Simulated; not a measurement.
Results of a calculation; reference values are marked as such.
Species: neutral radium. Configuration: [Rn] 7s2 (the NIST ground configuration).

Level of theory: Dirac Kohn-Sham, AM05, spin-unpolarised, spherical densities, finite nucleus; Fermi nuclear charge, rms radius 5.7211 fm (a radial shooting solver on a logarithmic mesh with Libxc functionals).

Energy parts (eV):
| part | energy |
|---|---|
| total | -681003.95 |
| kinetic | 814633.39 |
| electron-nucleus | -1741100.88 |
| Hartree | 257140.84 |
| exchange-correlation | -11677.32 |

Orbitals (lengths in bohr, moments of r in powers of bohr; r(max) is where P^2 peaks):
| orbital | occ. | eigenvalue (eV) | r(max) | <r^2> | <r> | small-component weight |
|---|---|---|---|---|---|---|
| 1s1/2 | 2 | -103826.9 | 0.008790 | 0.0002968 | 0.01458 | 1.15e-01 |
| 2s1/2 | 2 | -19064.97 | 0.05193 | 0.004403 | 0.06049 | 2.68e-02 |
| 2p1/2 | 2 | -18373.88 | 0.03744 | 0.003058 | 0.04923 | 2.70e-02 |
| 2p3/2 | 4 | -15302.59 | 0.04587 | 0.004229 | 0.05891 | 2.32e-02 |
| 3s1/2 | 2 | -4727.925 | 0.1463 | 0.02848 | 0.1573 | 9.13e-03 |
| 3p1/2 | 2 | -4410.625 | 0.1357 | 0.02567 | 0.1481 | 9.10e-03 |
| 3p3/2 | 4 | -3711.635 | 0.1526 | 0.03187 | 0.1656 | 7.99e-03 |
| 3d3/2 | 4 | -3194.524 | 0.1177 | 0.02406 | 0.1432 | 7.88e-03 |
| 3d5/2 | 6 | -3049.426 | 0.1222 | 0.02572 | 0.1484 | 7.60e-03 |
| 4s1/2 | 2 | -1158.715 | 0.3267 | 0.1337 | 0.3440 | 3.25e-03 |
| 4p1/2 | 2 | -1017.268 | 0.3230 | 0.1341 | 0.3431 | 3.16e-03 |
| 4p3/2 | 4 | -839.0924 | 0.3564 | 0.1631 | 0.3789 | 2.73e-03 |
| 4d3/2 | 4 | -609.6882 | 0.3451 | 0.1648 | 0.3780 | 2.52e-03 |
| 4d5/2 | 6 | -576.5713 | 0.3549 | 0.1743 | 0.3890 | 2.42e-03 |
| 4f5/2 | 6 | -275.9724 | 0.3056 | 0.1749 | 0.3850 | 2.07e-03 |
| 4f7/2 | 8 | -267.7370 | 0.3099 | 0.1799 | 0.3907 | 2.03e-03 |
| 5s1/2 | 2 | -241.0258 | 0.6897 | 0.6001 | 0.7324 | 9.87e-04 |
| 5p1/2 | 2 | -188.2279 | 0.7137 | 0.6625 | 0.7678 | 8.97e-04 |
| 5p3/2 | 4 | -148.9399 | 0.7869 | 0.8110 | 0.8496 | 7.55e-04 |
| 5d3/2 | 4 | -72.1175 | 0.8681 | 1.093 | 0.9793 | 5.68e-04 |
| 5d5/2 | 6 | -66.5441 | 0.8936 | 1.164 | 1.011 | 5.37e-04 |
| 6s1/2 | 2 | -34.7782 | 1.520 | 3.146 | 1.677 | 2.18e-04 |
| 6p1/2 | 2 | -20.7872 | 1.687 | 4.128 | 1.913 | 1.66e-04 |
| 6p3/2 | 4 | -15.1026 | 1.896 | 5.346 | 2.174 | 1.29e-04 |
| 7s1/2 | 2 | -3.2346 | 4.085 | 25.34 | 4.736 | 2.56e-05 |

The highest occupied level is 7s1/2 at -3.235 eV. The electron density at the nucleus is 4.422e+06 e/bohr^3. The density falls to 0.001 e/bohr^3 at r = 5.51 bohr.

Time and hardware: the run behind this took 0.19 s of wall time on one thread (processor not recorded).
